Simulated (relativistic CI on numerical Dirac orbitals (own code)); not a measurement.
Calculated levels, Am⁶⁸⁺

These numbers are calculated, not measured: Dirac-Coulomb-Breit CI, separate exchange-only KLI orbitals for each configuration, QED by a radiative potential, unscaled Slater integrals (own radial code, finite nucleus).

Configuration list (outside the closed core [Ne]): 3s2 3p6 3d9, 3s2 3p5 3d10, 3s 3p6 3d10, 3s2 3p6 3d8 4s, 3s2 3p6 3d8 4p, 3s2 3p4 3d10 4s, 3s2 3p6 3d8 4d, 3s2 3p5 3d9 4s, 3s2 3p4 3d10 4p, 3s2 3p6 3d8 4f, 3s2 3p4 3d10 4d, 3s2 3p5 3d9 4p, 3s2 3p6 3d7 4s2, 3s 3p5 3d10 4s, 3s2 3p5 3d9 4d, 3s2 3p6 3d7 4s 4p, 3s 3p5 3d10 4p, 3s 3p6 3d9 4s, 3s2 3p5 3d9 4f, 3s2 3p6 3d8 5s, 3s2 3p6 3d7 4s 4d, 3s2 3p6 3d7 4p2, 3s 3p5 3d10 4d, 3s2 3p5 3d8 4s2, 3s2 3p6 3d8 5p, 3p6 3d10 4s, 3s2 3p6 3d7 4p 4d, 3s2 3p6 3d8 5d, 3s 3p6 3d9 4p, 3s2 3p5 3d8 4s 4p, 3s2 3p6 3d8 5f, 3s2 3p6 3d8 5g, 3p6 3d10 4p, 3s2 3p6 3d7 4d2, 3s2 3p5 3d8 4s 4d, 3s2 3p5 3d8 4p2. Levels of other configurations are missing.

The lowest level is 3s2 3p6 3d9 2D_5/2, with 100 % of that term; Hund's rules for 3s2 3p6 3d9 give 2D with J = 5/2, in agreement.

| No. | Configuration | Term | J | E (Ry) | % | Next component (%) | jj configuration (%) |
| --- | --- | --- | --- | --- | --- | --- | --- |
| 1 | 3s2 3p6 3d9 | 2D | 5/2 | 0.000 | 100 |  | 3d5/2^5 (100) |
| 2 | 3s2 3p6 3d9 | 2D | 3/2 | 16.223 | 100 |  | 3d3/2^3 3d5/2^6 (100) |
| 3 | 3s2 3p5 3d10 | 2P° | 3/2 | 55.969 | 100 |  | 3p3/2^3 (100) |
| 4 | 3s2 3p5 3d10 | 2P° | 1/2 | 136.962 | 100 |  | 3p1/2 3p3/2^4 (100) |
| 5 | 3s 3p6 3d10 | 2S | 1/2 | 163.698 | 100 |  | 3s (100) |
| 6 | 3d8(3F) 4s | 4F | 9/2 | 216.658 | 84 | 16 2G | 3d5/2^4 4s (100) |
| 7 | 3d8(3F) 4s | 2F | 7/2 | 216.983 | 61 | 22 4F | 3d5/2^4 4s (100) |
| 8 | 3d8(1D) 4s | 2D | 5/2 | 217.677 | 48 | 44 4P | 3d5/2^4 4s (100) |
| 9 | 3d8(1D) 4s | 2D | 3/2 | 217.847 | 49 | 35 2P | 3d5/2^4 4s (100) |
| 10 | 3d8(1S) 4s | 2S | 1/2 | 219.894 | 55 | 30 4P | 3d5/2^4 4s (100) |
| 11 | 3d8(3F) 4p | 4D° | 7/2 | 227.765 | 45 | 25 2F° | 3d5/2^4 4p1/2 (100) |
| 12 | 3d8(3F) 4p | 2G° | 9/2 | 227.905 | 41 | 26 4G° | 3d5/2^4 4p1/2 (100) |
| 13 | 3d8(1D) 4p | 2P° | 3/2 | 228.739 | 30 | 29 2D° | 3d5/2^4 4p1/2 (100) |
| 14 | 3d8(1D) 4p | 2F° | 5/2 | 228.815 | 39 | 30 2D° | 3d5/2^4 4p1/2 (100) |
| 15 | 3d8(1S) 4p | 2P° | 1/2 | 230.930 | 65 | 25 4D° | 3d5/2^4 4p1/2 (99) |
| 16 | 3d8(3F) 4s | 4F | 7/2 | 232.843 | 76 | 24 2F | 3d3/2^3 3d5/2^5 4s (100) |
| 17 | 3d8(3F) 4s | 4F | 5/2 | 232.940 | 63 | 36 2F | 3d3/2^3 3d5/2^5 4s (100) |
| 18 | 3d8(3P) 4s | 4P | 5/2 | 233.843 | 49 | 23 2F | 3d3/2^3 3d5/2^5 4s (100) |
| 19 | 3d8(3P) 4s | 4P | 3/2 | 233.936 | 28 | 26 2P | 3d3/2^3 3d5/2^5 4s (100) |
| 20 | 3d8(1G) 4s | 2G | 9/2 | 234.276 | 84 | 16 4F | 3d3/2^3 3d5/2^5 4s (100) |
| 21 | 3d8(1G) 4s | 2G | 7/2 | 234.367 | 83 | 15 2F | 3d3/2^3 3d5/2^5 4s (100) |
| 22 | 3d8(3P) 4s | 4P | 3/2 | 234.427 | 63 | 33 2P | 3d3/2^3 3d5/2^5 4s (100) |
| 23 | 3d8(3P) 4s | 2P | 1/2 | 234.642 | 67 | 33 4P | 3d3/2^3 3d5/2^5 4s (100) |
| 24 | 3d8(3F) 4p | 4G° | 7/2 | 243.934 | 55 | 19 2G° | 3d3/2^3 3d5/2^5 4p1/2 (100) |
| 25 | 3d8(3F) 4p | 4F° | 5/2 | 244.030 | 38 | 28 4D° | 3d3/2^3 3d5/2^5 4p1/2 (100) |
| 26 | 3s2 3p6 3d8 4p | 2D° | 3/2 | 244.910 | 25 | 23 4D° | 3d3/2^3 3d5/2^5 4p1/2 (100) |
| 27 | 3d8(3P) 4p | 2D° | 5/2 | 245.063 | 28 | 25 2F° | 3d3/2^3 3d5/2^5 4p1/2 (100) |
| 28 | 3d8(1G) 4p | 2H° | 9/2 | 245.315 | 62 | 28 2G° | 3d3/2^3 3d5/2^5 4p1/2 (100) |
| 29 | 3d8(3P) 4p | 4P° | 1/2 | 245.375 | 52 | 28 4D° | 3d3/2^3 3d5/2^5 4p1/2 (100) |
| 30 | 3d8(1G) 4p | 2F° | 7/2 | 245.588 | 53 | 33 2G° | 3d3/2^3 3d5/2^5 4p1/2 (100) |
| 31 | 3d8(3P) 4p | 4D° | 3/2 | 245.761 | 42 | 31 2P° | 3d3/2^3 3d5/2^5 4p1/2 (100) |
| 32 | 3d8(3F) 4s | 4F | 3/2 | 249.631 | 64 | 31 2D | 3d3/2^2 3d5/2^6 4s (100) |
| 33 | 3d8(3F) 4s | 2F | 5/2 | 249.766 | 37 | 30 2D | 3d3/2^2 3d5/2^6 4s (100) |
| 34 | 3d8(1S) 4s | 2S | 1/2 | 252.223 | 45 | 36 4P | 3d3/2^2 3d5/2^6 4s (100) |
| 35 | 3d8(3F) 4p | 4G° | 11/2 | 256.968 | 83 | 17 2H° | 3d5/2^4 4p3/2 (100) |
| 36 | 3d8(3F) 4p | 4F° | 9/2 | 257.292 | 57 | 38 2G° | 3d5/2^4 4p3/2 (99) |
| 37 | 3d8(3F) 4p | 2D° | 5/2 | 257.306 | 59 | 21 2F° | 3d5/2^4 4p3/2 (99) |
| 38 | 3d8(3F) 4p | 2F° | 7/2 | 257.317 | 54 | 32 4D° | 3d5/2^4 4p3/2 (99) |
| 39 | 3d8(1D) 4p | 2D° | 5/2 | 257.979 | 56 | 25 4P° | 3d5/2^4 4p3/2 (99) |
| 40 | 3d8(1D) 4p | 2F° | 7/2 | 258.294 | 47 | 42 4D° | 3d5/2^4 4p3/2 (100) |
| 41 | 3d8(1D) 4p | 2P° | 1/2 | 258.321 | 60 | 25 2S° | 3d5/2^4 4p3/2 (99) |
| 42 | 3d8(3P) 4p | 2P° | 3/2 | 258.416 | 52 | 27 2D° | 3d5/2^4 4p3/2 (99) |
| 43 | 3d8(1S) 4p | 2P° | 3/2 | 260.384 | 55 | 15 2D° | 3d5/2^4 4p3/2 (99) |
| 44 | 3d8(3F) 4p | 4G° | 5/2 | 260.692 | 47 | 38 2F° | 3d3/2^2 3d5/2^6 4p1/2 (100) |
| 45 | 3d8(3F) 4p | 2D° | 3/2 | 261.207 | 42 | 30 4F° | 3d3/2^2 3d5/2^6 4p1/2 (100) |

Energies count from the lowest computed level; ° marks odd parity. Percentages are summed over parent terms; the parents shown are those of the largest component, closed shells are left out there. Filled j subshells are mostly left out of the jj labels.

The mean weight of the leading LS term, summed over parents, in these 45 levels is 59 %, and that of the leading jj configuration (from the same eigenvectors) 100 %, so the LS labels are nominal.

At this charge energies of transitions that change n are usually good to better than 1 %, and those within a shell (Δn = 0) to a few per cent.

LS names give the leading component of a level, which can be under half, so a name can repeat, a term be missing and a line seem to break the LS rules.

Timing: the run behind this took 8.6 s (wall time) on one thread (processor not recorded).
